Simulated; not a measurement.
Values are calculated unless marked as measured or tabulated.
Fl, 114 electrons, occupied as [Rn] 5f14 6d10 7s2 7p2 (a chosen configuration; the ground configuration is not known).

Code: a radial shooting solver on a logarithmic mesh with Libxc functionals. Model: Dirac Kohn-Sham, PBE, spin-unpolarised, spherical densities, point nucleus; open shells are shared between the two j in proportion to 2j + 1.

Energy parts (hartree):
total: -49961.3897
kinetic: 75266.3920
electron-nucleus: -142125.7600
Hartree: 17631.9025
exchange-correlation: -733.9241

Orbitals (lengths in bohr, moments of r in powers of bohr; <r^-3> diverges for s and p1/2):
| orbital | occ. | eigenvalue (hartree) | <r^-3> | <r^2> | <1/r> |
|---|---|---|---|---|---|
| 1s1/2 | 2 | -7459.241 | - | 0.0001293 | 203.5 |
| 2s1/2 | 2 | -1530.223 | - | 0.001835 | 54.77 |
| 2p1/2 | 2 | -1481.521 | - | 0.001181 | 54.23 |
| 2p3/2 | 4 | -1036.575 | 79400 | 0.002336 | 29.37 |
| 3s1/2 | 2 | -411.3127 | - | 0.01225 | 18.86 |
| 3p1/2 | 2 | -390.0860 | - | 0.01074 | 18.62 |
| 3p3/2 | 4 | -282.0469 | 21780 | 0.01675 | 12.00 |
| 3d3/2 | 4 | -253.1513 | 3951 | 0.01223 | 11.90 |
| 3d5/2 | 6 | -235.3131 | 2584 | 0.01373 | 10.98 |
| 4s1/2 | 2 | -118.5403 | - | 0.05522 | 7.927 |
| 4p1/2 | 2 | -108.6059 | - | 0.05376 | 7.762 |
| 4p3/2 | 4 | -77.64159 | 6441 | 0.07784 | 5.521 |
| 4d3/2 | 4 | -63.53246 | 1147 | 0.07362 | 5.353 |
| 4d5/2 | 6 | -58.68473 | 722.0 | 0.08034 | 5.025 |
| 4f5/2 | 6 | -40.19471 | 197.6 | 0.06835 | 4.815 |
| 4f7/2 | 8 | -38.76035 | 178.2 | 0.07128 | 4.693 |
| 5s1/2 | 2 | -31.34461 | - | 0.2125 | 3.640 |
| 5p1/2 | 2 | -26.97405 | - | 0.2210 | 3.506 |
| 5p3/2 | 4 | -18.00162 | 1860 | 0.3158 | 2.641 |
| 5d3/2 | 4 | -12.02535 | 301.1 | 0.3535 | 2.441 |
| 5d5/2 | 6 | -10.78468 | 185.4 | 0.3859 | 2.305 |
| 6s1/2 | 2 | -5.98628 | - | 0.8641 | 1.626 |
| 6p1/2 | 2 | -4.39932 | - | 0.9855 | 1.502 |
| 5f5/2 | 6 | -3.69802 | 38.51 | 0.5157 | 1.948 |
| 5f7/2 | 8 | -3.42764 | 34.13 | 0.5405 | 1.897 |
| 6p3/2 | 4 | -2.45075 | 376.2 | 1.526 | 1.131 |
| 6d3/2 | 4 | -0.71310 | 40.13 | 2.543 | 0.8752 |
| 7s1/2 | 2 | -0.57163 | - | 5.253 | 0.6029 |
| 6d5/2 | 6 | -0.55505 | 22.85 | 2.964 | 0.8085 |
| 7p1/2 | 0.666667 | -0.24405 | - | 8.393 | 0.4777 |
| 7p3/2 | 1.33333 | -0.09209 | 22.07 | 18.94 | 0.3144 |

The highest occupied level is 7p3/2 at -2.506 eV. Summed over all electrons, <r^2> = 94.94 bohr^2, which gives a Langevin (diamagnetic) susceptibility term of -75.2 x 10^-6 cm^3/mol.

Timing: the calculation behind this needed 0.27 s of wall time on one thread (processor not recorded).
